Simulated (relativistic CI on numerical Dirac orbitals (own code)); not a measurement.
Energy levels of Am⁴⁴⁺

Computed by Dirac-Coulomb-Breit CI, separate exchange-only KLI orbitals for each configuration, a model potential for QED, unscaled Slater integrals (own radial code, finite nucleus).

Configurations in the expansion (outside the closed core [Ar] 3d10): 4s²4p⁶4d¹⁰4f⁵, 4s²4p⁶4d⁹4f⁶, 4s²4p⁶4d¹⁰4f⁴5s, 4s²4p⁵4d¹⁰4f⁶, 4s²4p⁶4d¹⁰4f⁴5p, 4s²4p⁶4d¹⁰4f³5s², 4s4p⁶4d¹⁰4f⁶, 4s²4p⁶4d¹⁰4f³5s5p, 4s²4p⁶4d¹⁰4f⁴5d, 4s²4p⁶4d¹⁰4f³5p², 4s²4p⁶4d¹⁰4f³5s5d, 4p⁶4d¹⁰4f⁷, 4s²4p⁶4d¹⁰4f⁴6p. Levels of other configurations are missing.

| No. | Configuration | Term | J | E (cm⁻¹) | % | Landé g | jj configuration (%) |
| --- | --- | --- | --- | --- | --- | --- | --- |
| 41 | 4s²4p⁶4d¹⁰4f⁵ | ⁴G° | 5/2 | 329192 | 37 | 1.139 | 4f5/2^3 4f7/2^2 (89) |
| 42 | 4s²4p⁶4d¹⁰4f⁵ | ⁴D° | 7/2 | 331284 | 23 | 1.117 | 4f5/2^3 4f7/2^2 (71) |
| 43 | 4s²4p⁶4d¹⁰4f⁵ | ²H° | 11/2 | 335822 | 43 | 1.015 | 4f5/2^3 4f7/2^2 (88) |
| 44 | 4s²4p⁶4d¹⁰4f⁵ | ²D° | 3/2 | 339768 | 26 | 1.290 | 4f5/2^3 4f7/2^2 (92) |
| 45 | 4s²4p⁶4d¹⁰4f⁵ | ⁴H° | 7/2 | 340458 | 23 | 0.993 | 4f5/2^3 4f7/2^2 (84) |
| 46 | 4s²4p⁶4d¹⁰4f⁵ | ⁴F° | 9/2 | 347191 | 26 | 1.040 | 4f5/2^3 4f7/2^2 (79) |
| 47 | 4s²4p⁶4d¹⁰4f⁵ | ⁴I° | 11/2 | 347576 | 24 | 1.056 | 4f5/2^3 4f7/2^2 (79) |
| 48 | 4s²4p⁶4d¹⁰4f⁵ | ²D° | 5/2 | 351765 | 34 | 1.198 | 4f5/2^3 4f7/2^2 (92) |
| 49 | 4s²4p⁶4d¹⁰4f⁵ | ⁴G° | 7/2 | 353374 | 31 | 1.113 | 4f5/2^3 4f7/2^2 (74) |
| 50 | 4s²4p⁶4d¹⁰4f⁵ | ²I° | 13/2 | 357267 | 32 | 1.049 | 4f5/2^3 4f7/2^2 (87) |
| 51 | 4s²4p⁶4d¹⁰4f⁵ | ⁶H° | 13/2 | 369188 | 36 | 1.086 | 4f5/2^2 4f7/2^3 (65) |
| 52 | 4s²4p⁶4d¹⁰4f⁵ | ⁶H° | 15/2 | 371623 | 35 | 1.088 | 4f5/2^2 4f7/2^3 (84) |
| 53 | 4s²4p⁶4d¹⁰4f⁵ | ⁴I° | 11/2 | 373919 | 28 | 1.057 | 4f5/2^2 4f7/2^3 (70) |
| 54 | 4s²4p⁶4d¹⁰4f⁵ | ⁴D° | 3/2 | 374643 | 39 | 1.164 | 4f5/2^3 4f7/2^2 (59) |
| 55 | 4s²4p⁶4d¹⁰4f⁵ | ⁴P° | 1/2 | 379888 | 57 | 1.575 | 4f5/2^3 4f7/2^2 (87) |
| 56 | 4s²4p⁶4d¹⁰4f⁵ | ⁴G° | 9/2 | 380504 | 26 | 1.039 | 4f5/2^3 4f7/2^2 (67) |
| 57 | 4s²4p⁶4d¹⁰4f⁵ | ⁶P° | 7/2 | 387680 | 22 | 1.161 | 4f5/2^3 4f7/2^2 (46) |
| 58 | 4s²4p⁶4d¹⁰4f⁵ | ⁴K° | 17/2 | 389118 | 54 | 1.087 | 4f5/2^2 4f7/2^3 (80) |
| 59 | 4s²4p⁶4d¹⁰4f⁵ | ⁴G° | 5/2 | 391958 | 40 | 0.861 | 4f5/2^2 4f7/2^3 (89) |
| 60 | 4s²4p⁶4d¹⁰4f⁵ | ⁴H° | 7/2 | 397988 | 32 | 1.049 | 4f5/2^2 4f7/2^3 (69) |
| 61 | 4s²4p⁶4d¹⁰4f⁵ | ⁴M° | 19/2 | 402143 | 58 | 1.040 | 4f5/2^2 4f7/2^3 (96) |
| 62 | 4s²4p⁶4d¹⁰4f⁵ | ²G° | 9/2 | 402277 | 32 | 1.084 | 4f5/2^2 4f7/2^3 (74) |
| 63 | 4s²4p⁶4d¹⁰4f⁵ | ⁴H° | 13/2 | 405846 | 26 | 1.058 | 4f5/2^3 4f7/2^2 (64) |
| 64 | 4s²4p⁶4d¹⁰4f⁵ | ⁴H° | 11/2 | 405891 | 16 | 1.097 | 4f5/2^3 4f7/2^2 (52) |
| 65 | 4s²4p⁶4d¹⁰4f⁵ | ⁴K° | 15/2 | 406141 | 51 | 1.056 | 4f5/2^2 4f7/2^3 (89) |
| 66 | 4s²4p⁶4d¹⁰4f⁵ | ⁴F° | 9/2 | 412172 | 19 | 1.064 | 4f5/2^2 4f7/2^3 (72) |
| 67 | 4s²4p⁶4d¹⁰4f⁵ | ⁴M° | 21/2 | 414618 | 51 | 1.046 | 4f5/2^2 4f7/2^3 (93) |
| 68 | 4s²4p⁶4d¹⁰4f⁵ | ⁴K° | 17/2 | 416394 | 30 | 1.055 | 4f5/2^3 4f7/2^2 (50) |
| 69 | 4s²4p⁶4d¹⁰4f⁵ | ⁴L° | 19/2 | 416630 | 53 | 1.064 | 4f5/2^2 4f7/2^3 (98) |
| 70 | 4s²4p⁶4d¹⁰4f⁵ | ⁴D° | 3/2 | 417366 | 31 | 1.086 | 4f5/2^2 4f7/2^3 (64) |
| 71 | 4s²4p⁶4d¹⁰4f⁵ | ⁴P° | 1/2 | 418544 | 61 | 1.610 | 4f5/2^2 4f7/2^3 (84) |
| 72 | 4s²4p⁶4d¹⁰4f⁵ | ⁴G° | 9/2 | 421028 | 26 | 1.042 | 4f5/2^3 4f7/2^2 (57) |
| 73 | 4s²4p⁶4d¹⁰4f⁵ | ⁴D° | 7/2 | 423558 | 34 | 1.174 | 4f5/2^2 4f7/2^3 (57) |
| 74 | 4s²4p⁶4d¹⁰4f⁵ | ⁴D° | 5/2 | 426001 | 22 | 1.039 | 4f5/2^2 4f7/2^3 (65) |
| 75 | 4s²4p⁶4d¹⁰4f⁵ | ⁴H° | 11/2 | 428862 | 27 | 1.087 | 4f5/2^2 4f7/2^3 (74) |
| 76 | 4s²4p⁶4d¹⁰4f⁵ | ²L° | 17/2 | 431955 | 45 | 1.022 | 4f5/2^2 4f7/2^3 (75) |
| 77 | 4s²4p⁶4d¹⁰4f⁵ | ⁴D° | 5/2 | 433671 | 19 | 1.269 | 4f5/2^2 4f7/2^3 (54) |
| 78 | 4s²4p⁶4d¹⁰4f⁵ | ²K° | 13/2 | 434605 | 41 | 1.061 | 4f5/2^2 4f7/2^3 (81) |
| 79 | 4s²4p⁶4d¹⁰4f⁵ | ⁴I° | 15/2 | 436076 | 32 | 1.081 | 4f5/2^3 4f7/2^2 (54) |
| 80 | 4s²4p⁶4d¹⁰4f⁵ | ²H° | 11/2 | 439493 | 21 | 1.077 | 4f5/2^2 4f7/2^3 (67) |
| 81 | 4s²4p⁶4d¹⁰4f⁵ | ²I° | 13/2 | 441384 | 32 | 1.085 | 4f5/2^3 4f7/2^2 (65) |
| 82 | 4s²4p⁶4d¹⁰4f⁵ | ⁴H° | 7/2 | 441484 | 35 | 0.960 | 4f5/2^2 4f7/2^3 (79) |
| 83 | 4s²4p⁶4d¹⁰4f⁵ | ⁴G° | 5/2 | 444192 | 24 | 1.094 | 4f5/2^2 4f7/2^3 (75) |
| 84 | 4s²4p⁶4d¹⁰4f⁵ | ⁴F° | 3/2 | 446042 | 25 | 1.339 | 4f5/2^2 4f7/2^3 (64) |
| 85 | 4s²4p⁶4d¹⁰4f⁵ | ²H° | 11/2 | 446605 | 34 | 1.077 | 4f5/2^2 4f7/2^3 (66) |
| 86 | 4s²4p⁶4d¹⁰4f⁵ | ²O° | 23/2 | 447899 | 100 | 1.037 | 4f5/2^2 4f7/2^3 (100) |
| 87 | 4s²4p⁶4d¹⁰4f⁵ | ²G° | 9/2 | 448443 | 25 | 1.108 | 4f5/2^3 4f7/2^2 (78) |
| 88 | 4s²4p⁶4d¹⁰4f⁵ | ²H° | 11/2 | 450554 | 27 | 1.060 | 4f5/2^3 4f7/2^2 (57) |
| 89 | 4s²4p⁶4d¹⁰4f⁵ | ²L° | 15/2 | 452502 | 36 | 1.047 | 4f5/2^2 4f7/2^3 (82) |
| 90 | 4s²4p⁶4d¹⁰4f⁵ | ²G° | 7/2 | 455632 | 49 | 0.993 | 4f5/2^2 4f7/2^3 (79) |
| 91 | 4s²4p⁶4d¹⁰4f⁵ | ²H° | 9/2 | 457851 | 33 | 1.060 | 4f5/2^2 4f7/2^3 (80) |
| 92 | 4s²4p⁶4d¹⁰4f⁵ | ²D° | 3/2 | 459005 | 43 | 1.183 | 4f5/2^2 4f7/2^3 (73) |
| 93 | 4s²4p⁶4d¹⁰4f⁵ | ⁴I° | 13/2 | 463212 | 43 | 1.063 | 4f5/2^2 4f7/2^3 (81) |
| 94 | 4s²4p⁶4d¹⁰4f⁵ | ²F° | 7/2 | 463354 | 49 | 1.131 | 4f5/2^2 4f7/2^3 (83) |
| 95 | 4s²4p⁶4d¹⁰4f⁵ | ⁴F° | 5/2 | 466813 | 32 | 1.044 | 4f5/2^2 4f7/2^3 (52) |
| 96 | 4s²4p⁶4d¹⁰4f⁵ | ⁴D° | 1/2 | 468181 | 59 | 0.710 | 4f5/2^3 4f7/2^2 (61) |
| 97 | 4s²4p⁶4d¹⁰4f⁵ | ²F° | 7/2 | 473978 | 31 | 1.102 | 4f5/2^3 4f7/2^2 (59) |
| 98 | 4s²4p⁶4d¹⁰4f⁵ | ²H° | 11/2 | 474869 | 43 | 1.040 | 4f5/2^2 4f7/2^3 (83) |
| 99 | 4s²4p⁶4d¹⁰4f⁵ | ²L° | 17/2 | 474930 | 91 | 1.048 | 4f5/2^2 4f7/2^3 (91) |
| 100 | 4s²4p⁶4d¹⁰4f⁵ | ⁴D° | 5/2 | 475703 | 27 | 1.062 | 4f5/2^2 4f7/2^3 (63) |
| 101 | 4s²4p⁶4d¹⁰4f⁵ | ²P° | 3/2 | 481707 | 29 | 1.050 | 4f5/2^2 4f7/2^3 (67) |
| 102 | 4s²4p⁶4d¹⁰4f⁵ | ⁴I° | 9/2 | 481958 | 37 | 0.963 | 4f5/2^2 4f7/2^3 (63) |
| 103 | 4s²4p⁶4d¹⁰4f⁵ | ²I° | 13/2 | 482533 | 34 | 1.080 | 4f5/2^2 4f7/2^3 (82) |
| 104 | 4s²4p⁶4d¹⁰4f⁵ | ²I° | 11/2 | 485121 | 43 | 1.035 | 4f5/2^2 4f7/2^3 (84) |
| 105 | 4s²4p⁶4d¹⁰4f⁵ | ²F° | 5/2 | 492623 | 38 | 1.096 | 4f5/2^2 4f7/2^3 (83) |
| 106 | 4s²4p⁶4d¹⁰4f⁵ | ²G° | 9/2 | 493222 | 37 | 1.096 | 4f5/2^2 4f7/2^3 (52) |
| 107 | 4s²4p⁶4d¹⁰4f⁵ | ²K° | 15/2 | 494326 | 46 | 1.086 | 4f5/2^2 4f7/2^3 (73) |
| 108 | 4s²4p⁶4d¹⁰4f⁵ | ²G° | 7/2 | 495775 | 25 | 1.081 | 4f5/2^2 4f7/2^3 (49) |
| 109 | 4s²4p⁶4d¹⁰4f⁵ | ²H° | 9/2 | 497282 | 50 | 0.963 | 4f5/2^2 4f7/2^3 (74) |
| 110 | 4s²4p⁶4d¹⁰4f⁵ | ⁴G° | 7/2 | 505827 | 35 | 1.123 | 4f5/2^2 4f7/2^3 (86) |

Energies count from the lowest computed level; ° marks odd parity. Filled j subshells are mostly left out of the jj labels.

The mean weight of the leading LS term, summed over parents, in these 70 levels is 37 %, and that of the leading jj configuration (from the same eigenvectors) 74 %, so the LS labels are nominal.

At this charge energies of transitions that change n are usually good to better than 1 %, and those within a shell (Δn = 0) to a few per cent.

LS names give the leading component of a level, which can be under half, so a name can repeat, a term be missing and a line seem to break the LS rules.

The calculation behind this took 11 s on one thread (processor not recorded).
